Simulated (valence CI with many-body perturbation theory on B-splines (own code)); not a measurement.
Values are calculated unless marked as measured or tabulated.
Energy levels of Bk LXXXIV

Level of theory: valence CI with perturbative core correlation (CI+MBPT): four valence electrons over a frozen Dirac-Fock core [Ne], radial functions for each j: 11 s, 11 p, 10 d, 8 f, 5 g, 2 h, with the one-electron correlation potential Σ1, the two-electron term Σ2, the three-electron term Σ3, Breit, model QED; selected CI, second order for the rest, scaled by the run's own slope (own B-spline code, finite nucleus).

No measured spectrum was set against this ion. As an estimate, large intervals hold to a few tenths of a per cent, small ones and those within an open d or f shell to about a per cent. Among the levels kept, up to 590 cm⁻¹ of a level comes from second order outside the variational space, and about a tenth of that is noise between levels of different J, which matters for small intervals.

Levels 1 to 45 of 165, with energies above the lowest level, (3s^2 3p1/2^2) J=0. "Leading %" is the weight of the configuration and term that name the level; weights of strongly mixed levels are sums over their largest components and can fall short. In the jj column 3d3/2^4 stands for four electrons in 3d with j = 3/2.

```
No.  Configuration  Term  J  E (× 10³ cm⁻¹)  Leading %  Second component      g                    Leading jj
  1         3s²3p²    ³P  0            0.00         67    32 % 3s²3p² ¹S                 3s^2 3p1/2^2 (100 %)
  2         3s²3p²    ³P  1           10929        100                    1.479      3s^2 3p1/2 3p3/2 (100 %)
  3         3s²3p²    ¹D  2           11026         66    34 % 3s²3p² ³P  1.142      3s^2 3p1/2 3p3/2 (100 %)
  4          3s3p³   ³P°  2           13099         48    24 % 3s3p³ ⁵S°  1.475       3s 3p1/2^2 3p3/2 (97 %)
  5          3s3p³   ¹P°  1           13354         23    22 % 3s3p³ ³D°  1.031       3s 3p1/2^2 3p3/2 (71 %)
  6        3s²3p3d   ³F°  2           13432         74  19 % 3s²3p3d ¹D°  0.750       3s^2 3p1/2 3d3/2 (98 %)
  7        3s²3p3d   ³D°  1           14023         36  23 % 3s²3p3d ¹P°  0.905       3s^2 3p1/2 3d3/2 (71 %)
  8        3s3p²3d    ³D  1           15658         48   34 % 3s3p²3d ⁵F  0.460      3s 3p1/2^2 3d3/2 (100 %)
  9        3s3p²3d    ³D  2           15748         30   15 % 3s3p²3d ³F  1.090      3s 3p1/2^2 3d3/2 (100 %)
 10        3s²3p3d   ³P°  2           15946         47  35 % 3s²3p3d ³D°  1.269       3s^2 3p1/2 3d5/2 (99 %)
 11        3s²3p3d   ³F°  3           15975         47  31 % 3s²3p3d ¹F°  1.088      3s^2 3p1/2 3d5/2 (100 %)
 12        3s3p²3d    ³D  3           18120         39   17 % 3s3p²3d ⁵D  1.318      3s 3p1/2^2 3d5/2 (100 %)
 13        3s3p²3d    ³D  2           18287         26   24 % 3s3p²3d ³F  1.032       3s 3p1/2^2 3d5/2 (99 %)
 14         3s²3p²    ³P  2           22050         65    34 % 3s²3p² ¹D  1.306           3s^2 3p3/2^2 (99 %)
 15         3s²3p²    ¹S  0           22280         67    32 % 3s²3p² ³P                  3s^2 3p3/2^2 (99 %)
 16          3s3p³   ³D°  2           23888         49    44 % 3s3p³ ⁵S°  1.507       3s 3p1/2 3p3/2^2 (94 %)
 17          3s3p³   ³D°  3           24116         95                    1.297       3s 3p1/2 3p3/2^2 (95 %)
 18          3s3p³   ³P°  0           24206         78  21 % 3s²3p3d ³P°              3s 3p1/2 3p3/2^2 (78 %)
 19          3s3p³   ¹D°  2           24349         46  19 % 3s²3p3d ³D°  1.097       3s 3p1/2 3p3/2^2 (60 %)
 20          3s3p³   ³P°  1           24384         24    18 % 3s3p³ ³S°  1.233       3s 3p1/2 3p3/2^2 (70 %)
 21          3s3p³   ³P°  1           24553         34    27 % 3s3p³ ³S°  1.312       3s 3p1/2 3p3/2^2 (99 %)
 22        3s²3p3d   ³F°  3           24797         48  38 % 3s²3p3d ¹F°  1.059       3s^2 3p3/2 3d3/2 (95 %)
 23        3s²3p3d   ³P°  1           24924         37  28 % 3s²3p3d ³D°  1.125       3s^2 3p3/2 3d3/2 (70 %)
 24        3s²3p3d   ³P°  0           24925         78    22 % 3s3p³ ³P°              3s^2 3p3/2 3d3/2 (78 %)
 25        3s²3p3d   ³D°  2           24944         30    30 % 3s3p³ ¹D°  1.045       3s^2 3p3/2 3d3/2 (55 %)
 26        3s3p²3d    ⁵F  2           26265         35   15 % 3s3p²3d ³F  1.088   3s 3p1/2 3p3/2 3d3/2 (87 %)
 27        3s3p²3d    ⁵D  0           26320         77   14 % 3s3p²3d ³P          3s 3p1/2 3p3/2 3d3/2 (97 %)
 28        3s3p²3d    ⁵D  1           26344         48   24 % 3s3p²3d ⁵F  1.087  3s 3p1/2 3p3/2 3d3/2 (100 %)
 29        3s3p²3d    ⁵F  3           26411         40   36 % 3s3p²3d ³F  1.101   3s 3p1/2 3p3/2 3d3/2 (99 %)
 30            3p⁴    ³P  2           26597         34       17 % 3p⁴ ¹D  1.242        3p1/2^2 3p3/2^2 (51 %)
 31        3s3p²3d    ³G  4           26612         33   22 % 3s3p²3d ¹G  1.121   3s 3p1/2 3p3/2 3d3/2 (99 %)
 32        3s3p²3d    ³F  2           26752         50    11 % 3s²3d² ³F  0.901   3s 3p1/2 3p3/2 3d3/2 (83 %)
 33            3p⁴    ¹S  0           26779         39       20 % 3p⁴ ³P               3p1/2^2 3p3/2^2 (59 %)
 34        3s²3p3d   ³F°  4           26806         99                    1.226       3s^2 3p3/2 3d5/2 (99 %)
 35        3s3p²3d    ³D  3           26863         29   21 % 3s3p²3d ¹F  1.147   3s 3p1/2 3p3/2 3d3/2 (99 %)
 36        3s3p²3d    ³P  1           26920         27   20 % 3s3p²3d ⁵P  1.477   3s 3p1/2 3p3/2 3d3/2 (99 %)
 37        3s²3p3d   ¹D°  2           26930         44  43 % 3s²3p3d ³P°  1.200       3s^2 3p3/2 3d5/2 (99 %)
 38        3s3p²3d    ³G  3           26949         34   19 % 3s3p²3d ³F  1.010   3s 3p1/2 3p3/2 3d3/2 (99 %)
 39        3s3p²3d    ³D  1           26964         46   12 % 3s3p²3d ⁵P  0.915   3s 3p1/2 3p3/2 3d3/2 (99 %)
 40        3s3p²3d    ³D  2           26999         19   13 % 3s3p²3d ⁵P  1.264   3s 3p1/2 3p3/2 3d3/2 (80 %)
 41        3s²3p3d   ³D°  3           27147         67  30 % 3s²3p3d ¹F°  1.205       3s^2 3p3/2 3d5/2 (98 %)
 42        3s3p²3d    ³F  2           27252         21    20 % 3s²3d² ³F  0.971   3s 3p1/2 3p3/2 3d3/2 (55 %)
 43        3s²3p3d   ¹P°  1           27278         61  27 % 3s²3p3d ³P°  1.067       3s^2 3p3/2 3d5/2 (98 %)
 44        3s3p²3d    ³D  1           27298         37   27 % 3s3p²3d ¹P  0.990   3s 3p1/2 3p3/2 3d3/2 (99 %)
 45         3s²3d²    ³P  0           27337         23       20 % 3p⁴ ¹S                  3s^2 3d3/2^2 (35 %)
```

The ionisation energy to 3s²3p ²P°1/2 of the next ion comes out as 13093 eV (NIST: 13090 ± 190 eV (theoretical)). All 165 levels together are meant to be complete up to 42009 × 10³ cm⁻¹.

The calculation behind this needed 1.7 min of wall time on one thread of Arm Neoverse V2. The host was shared with other jobs, which can slow a run.
